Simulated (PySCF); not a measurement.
PySCF input:

```python
from pyscf import gto, scf, dft

mol = gto.M(
    atom='''
    Sn   -0.00150192   -0.01055833    1.00959853
    Br    1.07054344    1.79064646   -0.70090320
    Br   -1.06839784   -1.77556313   -0.74138041
    ''',
    basis='def2-tzvpd',
    ecp='def2-tzvp',
    charge=-1,
    spin=1,
    verbose=4,
)

mf = scf.UHF(mol).density_fit(auxbasis='def2-universal-jkfit')
mf.conv_tol = 1e-9
mf.max_cycle = 100
mf.max_memory = 1500
mf.kernel()
if not mf.converged:
    mf = mf.newton()
    mf.kernel(mf.make_rdm1())
for _ in range(2):
    mo, _, stable, _ = mf.stability(return_status=True)
    if stable:
        break
    mf.kernel(mf.make_rdm1(mo, mf.mo_occ))
mf.analyze()
```

Question: Predict the final energy.

Answer: -5358.36945 Eh (HF/def2-TZVPD).
